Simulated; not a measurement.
The gradient vanishes at this geometry of BeH2 (point group D∞h).

```xyz
3

Be     0.0001     0.0000     0.0000
H      0.4519    -0.7674     0.9941
H     -0.4521     0.7673    -0.9941
```
Charge 0, spin multiplicity 1.

**Question.** Minimum or saddle, according to B3LYP (VWN5)/cc-pVDZ, restricted?

**Answer.** Minimum. Modes (cm⁻¹): 747, 747, 2020, 2244.
